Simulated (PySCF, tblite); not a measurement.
Isomers of C4H4F3O2P. Computed with GFN2-xTB (tblite): harmonic, unscaled wavenumbers at the GFN2-xTB geometry, gas phase. This tight-binding method is rough: wavenumbers can miss measured ones by several per cent, in bad cases by 10 to 20. One conformer each.

Electronic energies: PBE0/pcSseg-1 single points on the GFN2-xTB geometries (PySCF, gas phase).

```
                  SMILES  electronic energy, lowest = 0 (kJ/mol)
C#CC[P@@](=O)(O)C(F)(F)F                                    35.6
C#C[P@@](=O)(O)CC(F)(F)F                                     0.0
 CC#C[P@](=O)(O)C(F)(F)F                                     6.6
```

Q: How do GFN2-xTB zero-point energies change the relative energies?

A: 
```tsv
SMILES	ZPE (kJ/mol)	of it from modes above 1550 cm⁻¹	electronic (kJ/mol)	with ZPE, lowest = 0 (kJ/mol)	lowest mode (cm⁻¹)	rings
C#C[P@@](=O)(O)CC(F)(F)F	204.2	90.6	0.0	0.0	51	0
CC#C[P@](=O)(O)C(F)(F)F	204.0	89.3	6.6	6.4	12	0
C#CC[P@@](=O)(O)C(F)(F)F	202.0	90.5	35.6	33.4	28	0
```

The zero-point energies span 2.2 kJ/mol, from `C#CC[P@@](=O)(O)C(F)(F)F` to `C#C[P@@](=O)(O)CC(F)(F)F`. The order is unchanged.

Q: And how do the electronic energies of GFN2-xTB itself compare?

A: `C#C[P@@](=O)(O)CC(F)(F)F` 3.6; `CC#C[P@](=O)(O)C(F)(F)F` 0.0; `C#CC[P@@](=O)(O)C(F)(F)F` 17.4 kJ/mol, lowest = 0. Against the energies above, taken from the same isomer `C#C[P@@](=O)(O)CC(F)(F)F`, the largest difference is 21.8 kJ/mol.

Wall-clock times with 14 atoms in the input: PBE0/pcSseg-1 NMR shielding in PySCF (3 runs), 24 to 41 s each. They ran on one thread of Arm Neoverse V1 or Intel Xeon 6975P-C. Each time covers all that its run computed. The hosts were shared with other jobs, which can slow a run.
